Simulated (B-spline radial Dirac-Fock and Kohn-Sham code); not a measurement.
# How the binding energies of Ra⁵¹⁺ add up

System: Ra⁵¹⁺, [Kr] 4d1; nuclear rms radius 5.7211 fm (A = 226).

Method: Dirac-Fock energy differences between relaxed states, corrected for Breit and QED terms. Computed with an atomic code on a B-spline grid. Correlation energy is missing from these numbers. Energies are counted from the vacuum level.

All terms are in eV, carry their sign (relaxation lowers the binding energy) and add up to the binding energy; ⟨r⟩ is the mean radius of the orbital in the initial state.

```tsv
subshell	−ε (Koopmans)	relaxation	Gaunt	retardation	self-energy	vacuum polarisation	binding energy	⟨r⟩ (bohr)
K	107340.8	-64.16	-458.79	44.48	-285.71	66.96	106643.6	0.015
L1	22075.2	-25.54	-55.77	4.38	-45.40	10.17	21963.0	0.060
L2	21329.5	-30.61	-92.40	9.02	-3.03	0.99	21213.5	0.049
L3	18246.0	-25.78	-60.32	13.76	-4.05	-0.32	18169.3	0.059
M1	7468.5	-6.06	-12.06	1.02	-10.96	2.42	7442.8	0.155
M2	7139.0	-6.98	-19.54	1.70	-1.00	0.26	7113.5	0.146
M3	6405.9	-5.65	-12.63	3.00	-1.11	-0.10	6389.4	0.162
M4	5889.8	-7.61	-9.07	0.89	0.72	-0.11	5874.6	0.140
M5	5738.0	-7.05	-6.55	0.97	0.32	-0.11	5725.6	0.145
N1	3486.7	-0.83	-3.99	0.42	-3.54	0.79	3479.5	0.313
N2	3330.0	-0.95	-6.24	0.62	-0.32	0.09	3323.2	0.309
N3	3091.2	-0.76	-4.08	1.07	-0.36	-0.03	3087.1	0.332
N4,5	2849.4	-0.84	-2.27	0.41	0.14	-0.04	2846.9	0.326
```

For the deepest level, K (1s), the Breit terms make up -0.388 % of the binding energy, QED -0.205 % and orbital relaxation -0.060 %.

Spin-orbit splittings: 2p 3044.2 eV, 3p 724.1 eV, 3d 149.0 eV, 4p 236.2 eV.

Going to the tabulated ground configuration of the next ion removes an electron from N4,5 (4d), computed at 2846.9 eV. NIST lists 2876 ± 4 eV as the ionisation energy of this species (theoretical), +29.15 eV from the computed value. Where a p, d or f shell is open in either ion the computed value averages over both j values and all terms, while the table refers to the lowest levels; that difference holds spin-orbit splitting (largest in heavy or highly charged ions), term energies where several electrons share open shells, and correlation, and it can reach 10 % or more.
